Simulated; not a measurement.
Reactions of `C=C(N)[SiH2][SiH3]`.

Computed with an electronic-structure code on PBE0-D4/def2-TZVP structures; ΔE is electronic, products minus reactants. CCSD(T)/CBS adds triple-zeta CCSD(T) − MP2 to the extrapolated MP2 energy (def2 sets, frozen cores). This one scheme is used for every species, atoms too. Functionals use def2-TZVPP. B3LYP here is the variant with VWN-RPA as its local correlation; programs differ in this. Open shells (•) are unrestricted, without spin–orbit coupling. Spin–orbit coupling would lower the free atoms: a little for C, Si. Elements past krypton have def2 core potentials. Bonds to Ga, I are less sure, by a few kJ/mol each and by 10 to 20 or more in all where they break to atoms, as the def2 sets lack core-valence functions. Scalar relativity is left out up to krypton. Each species was taken in one conformer, which may not be the lowest.

```tsv
reaction	r2SCAN-D4 (kcal/mol)	ωB97M-V (kcal/mol)	B3LYP-D4 (kcal/mol)	ωB97X-V (kcal/mol)
`C=C(N)[SiH2][SiH3]` → `C=C(N)[SiH3]` + `[SiH2]`	62.7	54.9	56.1	59.5
`C=C(N)[SiH2][SiH3]` + `OB(Cl)Cl` → `[SiH3]OB(Cl)Cl` + `C=C(N)[SiH3]`	-18.6	-21.0	-20.6	-19.9
`C=C(N)[SiH2][SiH3]` → 2 C• + 9 H• + N• + 2 Si•	1157.7	1160.2	1161.7	1164.3
`C=C(N)[SiH2][SiH3]` + `NC(=O)S` → `O=C(S)N[SiH3]` + `C=C(N)[SiH3]`	-10.3	-12.7	-11.6	-11.5
`C=C(N)[SiH2][SiH3]` → `CC1[SiH2]N1[SiH3]`	-9.8	-12.2	-8.7	-11.8
`C=C(N)[SiH2][SiH3]` + `F[SiH2]OCI` → `F[SiH2]O[SiH2][SiH3]` + `C=C(N)CI`	-40.7	-41.1	-40.6	-40.8
`C=C(N)[SiH2][SiH3]` + `C=C[Si](N)(O)F` → `C=C[Si](N)(F)O[SiH3]` + `C=C(N)[SiH3]`	-22.4	-24.7	-24.7	-23.8
`C=C(N)[SiH2][SiH3]` + `C[O][GaH][CH3]` → `CO[SiH2][SiH3]` + `C=[C](N)[GaH][CH3]`	-2.4	-3.7	-3.5	-3.3
`C=C(N)[SiH2][SiH3]` + H₂ → `C=C(N)[SiH3]` + SiH₄	-2.9	-5.5	-4.6	-4.9
```

Q: Give the CCSD(T)/CBS values in the same order. (Best estimate.)

A: The calculation gave: 56.9, -20.6, 1157.0, -12.5, -11.4, -42.6, -24.2, -4.0, -4.2 kcal/mol.

Largest T1 diagnostic: 0.015, for `NC(=O)S`.

Wall-clock times of runs on species here (2 to 15 atoms): PBE0-D4/def2-TZVPP single point (18 runs), 0.05 to 4.2 s each on 2 to 4 threads, plus one NVIDIA H100 GPU for 2 of the runs; PBE0-D4/def2-TZVP vibrational analysis (11 runs), 0.15 s to 3.8 min each on 2 to 4 threads. They ran on various AMD EPYC, Arm Neoverse and Intel Xeon processors (where recorded). Some hosts and some GPUs were shared, and the program was a development build.
